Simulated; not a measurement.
Geometry (Å), basis def2-QZVPPD:
```xyz
2

I      0.00000     0.00000    -1.53486
I      0.00000     0.00000     1.53486
```

Output of a run of the program:

```
Functional definition: HF
integrals: 0.16 GiB planned
436 factors; integrals over basis functions are off by at most 9.5e-1 eV
584 factors; integrals over basis functions are off by at most 9.0e-1 eV
mean field: 0.56 GiB planned
mean field evaluation 1: about -16143.9375 eV, gradient 5.0e0 eV
mean field evaluation 2: about -16144.1764 eV, gradient 2.5e0 eV
mean field evaluation 4: about -16144.2374 eV, gradient 3.0e-1 eV
mean field evaluation 8: about -16144.2390 eV, gradient 1.1e-2 eV
mean field evaluation 16: about -16144.2390 eV, gradient 1.2e-5 eV
mean field evaluation 32: about -16144.6772 eV, gradient 2.5e-2 eV
mean field evaluation 64: about -16144.5296 eV, gradient 9.1e-2 eV
mean field evaluation 96: about -16143.9953 eV, gradient 6.4e0 eV
mean field evaluation 128: about -16144.2373 eV, gradient 3.5e-1 eV
mean field -16144.67729868 eV, -593.3059474712 hartree, gradient 3.1e-6 eV, S^2 2.024355; 20 other end points of the search recorded, 0 dependent functions left out
18 core orbitals not correlated
reference -16144.67729868 eV, -593.3059474712 hartree; 8, 6 occupied and 156, 158 virtual orbitals, 584 factors
second order -7.64547519 eV of doubles, -0.00000000 eV of singles
Total energy: -16152.32277387 eV, -593.5869135023 hartree
```

**Question.** Write an input that produces this run.

**Answer.** This is not unique; one that fits is 
Input:
```yaml
crystal:
  periodic: [false, false, false]
  atoms:
    - {symbol: I, position_ang: [-0.00000000, -0.00000000, -1.53486013]}
    - {symbol: I, position_ang: [0.00000000, 0.00000000, 1.53486013]}
basis:
  gaussian:
    orbitals: def2-QZVPPD.json
    fitting: {mean_field: def2-universal-jkfit, correlation: def2-QZVPPD-RIFIT.json}
magnetization: {spin_polarized: true, initial_magnetization: 2}
correlation: {method: mp2, electrons: outside_noble_gas}
```
A basis named .json is the Basis Set Exchange file of that set.
